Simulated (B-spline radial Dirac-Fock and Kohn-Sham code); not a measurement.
Model: relativistic Hartree-Fock (Dirac-Fock) wave functions, averaged over the configuration. Program: a radial finite-basis atomic code.

Question: This computed X-ray form factor belongs to an atom or ion in its tabulated ground configuration. Which?

```
sin θ/λ (Å⁻¹)     f₀
         0.05  4.724
          0.4  1.681
          0.7  1.276
            1  0.900
          1.2  0.690
          1.4  0.524
          1.6  0.398
            4  0.027
            6  0.006
```

Answer: B, with 5 electrons in [He] 2s2 2p1. f₀ tends to the number of electrons as s goes to zero, which the first rows give only roughly, and the rate of fall reflects the nuclear charge, 5.

Question: This computed X-ray form factor belongs to an atom or ion in its tabulated ground configuration. Which?

```csv
sin θ/λ (Å⁻¹),f₀
0.05,58.917
0.1,58.669
0.15,58.259
0.4,54.016
0.45,52.798
1.4,25.872
3,12.288
5,6.325
6,5.135
```

Answer: U³³⁺, with 59 electrons in [Kr] 4d10 4f13. f₀ tends to the number of electrons as s goes to zero, which the first rows give only roughly, and the rate of fall reflects the nuclear charge, 92.
